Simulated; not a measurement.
Numerical settings for neutral protactinium, [Rn] 5f2 6d1 7s2. Calculated with a radial shooting solver on a logarithmic mesh with Libxc functionals: Dirac Kohn-Sham, BLYP, spin-unpolarised, spherical densities, point nucleus; open shells fill j = l - 1/2 first. The defaults (mesh step 0.008 in ln r, mesh end at 40 bohr or more with all orbitals vanishing there, Anderson mixing 0.5 over 9 steps, residual threshold near 1e-9 with the energy settled to 1e-9 hartree or 1e-11 of itself, here a cap of 92 iterations) give E = -27303.330 hartree and 5f5/2 at -2.142 eV in 14 iterations. Run on one thread of a shared host, so times are rough (Arm Neoverse N1): 0.29 s of CPU time, 0.29 s wall, 14 iterations on 2728 mesh points. Changes against that run (0 stands for a change within the tolerance of the run):

setting                    iterations  converged  E (mhartree)  e(5f5/2) (meV)  CPU (s)
mesh step in ln r 0.03             14        yes       +0.0221        -0.00319      0.1
mesh step in ln r 0.2               4         no      diverged               -     0.01
mesh step in ln r 0.12              4         no      diverged               -     0.02
mesh end (bohr) 8                  14        yes         +21.8            +760     0.27
mesh end (bohr) 12                 14        yes        +0.462           +40.4     0.28
residual threshold 1e-16           92         no             0               0     0.82
residual threshold 1e-05           10        yes             0          -0.215     0.25
mixing 2.5                         24        yes             0               0     0.46
linear mixing, mixing 0.8          92         no     +2.64e+03       +2.13e+03      2.5
linear mixing, mixing 0.5          30        yes             0               0     0.47
mixing history 3                   17        yes             0               0     0.32
iteration cap 3                     3         no         +24.4       -1.73e+03     0.09

Settings that end as converged yet miss the energy by more than 1 mhartree: mesh end (bohr) 8 (+0.0218 hartree). A mesh that ends early acts as a hard wall.
